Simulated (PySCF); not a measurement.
The vertical singlet excitations below were computed for one of the candidates. Theory: TDDFT CAM-B3LYP/def2-SVPD, vertical, gas phase, core orbitals frozen in the response (PySCF 2.14.0, density-fitted response routines). Geometries: GFN2-xTB, one conformer each.

```csv
state,ν̃ (cm⁻¹),f,"main configurations (H = HOMO, L = LUMO)"
S1,27760,0.0006,"H-2→L (78%), H-1→L (20%)"
S2,28280,0.0048,"H-1→L (76%), H-2→L (19%)"
S3,33390,0.166,H→L (92%)
S4,44310,0.0004,H-3→L (86%)
S5,45850,0.0056,H→L+1 (74%)
S6,50000,0.074,H-1→L+1 (83%)
S7,50600,0.0096,H-2→L+1 (76%)
S8,52380,0.014,"H-4→L (76%), H-6→L (10%)"
```

Triplets computed (Tamm–Dancoff): 1.97, 2.72, 2.88 eV.

Question: Which structure fits?
A. `OC/P=P\C[SiH3]`
B. `CP(C)(C)(C)C`
C. `CN[SiH2]C[SiH2]P`
D. `CC[Si@H](P)N[SiH3]`
E. `C[Si@]([SiH3])(P)C[SiH3]`

Answer: A. Its S1, at 3.44 eV, is the lowest among the candidates; the nearest of the others has S1 at 5.28 eV. S1 is HOMO-2→LUMO (78%), HOMO-1→LUMO (20%). Löwdin shares by element: HOMO phosphorus 76%, carbon 7% or more, oxygen 5%; LUMO phosphorus 76%, carbon 13%. At the same level the other candidates give, for their lowest levels:
- `CP(C)(C)(C)C`: 5.28 eV (f 0.000); 6.27 eV (f 0.048 summed over 2 states); 6.34 eV (f 0.090); 6.66 eV (f 0.000); 6.81 eV (f 0.026 summed over 2 states) [of 8 roots; the last level is left out, as the window may have cut its degenerate partner]; T1 5.21 eV; HOMO -6.81, LUMO 1.14 eV
- `C[Si@]([SiH3])(P)C[SiH3]`: 6.47 eV (f 0.272); 6.50 eV (f 0.020); 6.60 eV (f 0.131); 6.78 eV (f 0.005); 7.28 eV (f 0.106); T1 5.26 eV; HOMO -8.39, LUMO 0.76 eV
- `CN[SiH2]C[SiH2]P`: 5.96 eV (f 0.003); 6.55 eV (f 0.028); 6.56 eV (f 0.002); 6.68 eV (f 0.021); 6.97 eV (f 0.018); T1 5.70 eV; HOMO -8.15, LUMO 1.03 eV
- `CC[Si@H](P)N[SiH3]`: 6.12 eV (f 0.001); 6.49 eV (f 0.009); 6.73 eV (f 0.012); 6.90 eV (f 0.101); 7.20 eV (f 0.060); T1 5.73 eV; HOMO -8.37, LUMO 0.83 eV

Shape of the structure used: `[OH:1][CH2:2]/[P:3]=[P:4]\[CH2:5][SiH3:6]`: O1–C2–P3–P4 -61°, P3–P4–C5–Si6 100°, H–O1–C2–P3 -64°.

Cost: 5 timed runs behind this (TDDFT CAM-B3LYP/def2-SVPD; inputs of 14 to 21 atoms) took 34 s to 2.2 min of wall time each (median 68 s), on one thread of Arm Neoverse V1 or Arm Neoverse V2 (where recorded). Some hosts were shared with other jobs.
